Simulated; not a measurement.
The numbers below are computed, except where a source is named.
Neutral nobelium inside a hard spherical wall (all orbitals vanish at R), configuration held at [Rn] 5f14 7s2 and not refilled when levels cross. Code: a radial shooting solver on a logarithmic mesh with Libxc functionals. Model: scalar-relativistic Kohn-Sham, LDA (Slater exchange, Perdew-Wang correlation), spin-polarised, spherical densities, finite nucleus; Fermi nuclear charge, rms radius 5.9 fm (estimated from 0.836 A^(1/3) + 0.57 fm). Eigenvalues in eV for spin up, with the zero of energy where the potential of the charges vanishes at infinity; a dash marks a level that is unbound or too diffuse for the functional's potential to be trusted. A positive occupied level is held by the wall or, in an anion where self-interaction has pushed it up, behind a barrier. The pressure on the wall is -dE/dV.

R (bohr),E (hartree),kinetic (hartree),e(6s),e(6p),e(5f),e(7s),"e(7p, empty)","e(6d, empty)",pressure (GPa)
free,-36524.2630,45117.354,-63.965,-25.899,-5.993,-4.331,-0.849,-0.426,0
20,-36524.2630,45117.354,-63.965,-25.899,-5.993,-4.331,-0.847,-0.425,< 0.0001
15,-36524.2630,45117.354,-63.964,-25.898,-5.992,-4.331,-0.826,-0.416,< 0.0001
12,-36524.2628,45117.356,-63.950,-25.885,-5.979,-4.320,-0.731,-0.376,0.00244
10,-36524.2618,45117.367,-63.879,-25.814,-5.908,-4.260,-0.476,-0.257,0.0294
8,-36524.2534,45117.436,-63.542,-25.483,-5.576,-3.942,0.400,0.185,0.357
7,-36524.2365,45117.548,-63.100,-25.053,-5.140,-3.456,1.505,0.739,1.28
5,-36524.0518,45118.478,-60.737,-22.816,-2.780,0.234,8.628,3.926,21.7
4,-36523.5740,45120.663,-57.363,-19.703,0.719,7.509,20.980,8.878,130
3.5,-36522.8931,45123.745,-53.875,-16.391,4.483,16.224,34.526,14.179,383
3,-36521.2512,45130.999,-47.478,-9.865,11.646,34.101,60.201,24.337,1330

Run times: 11 timed runs behind this took 0.31 to 0.38 s of wall time each (median 0.36 s), on one thread (processor not recorded).
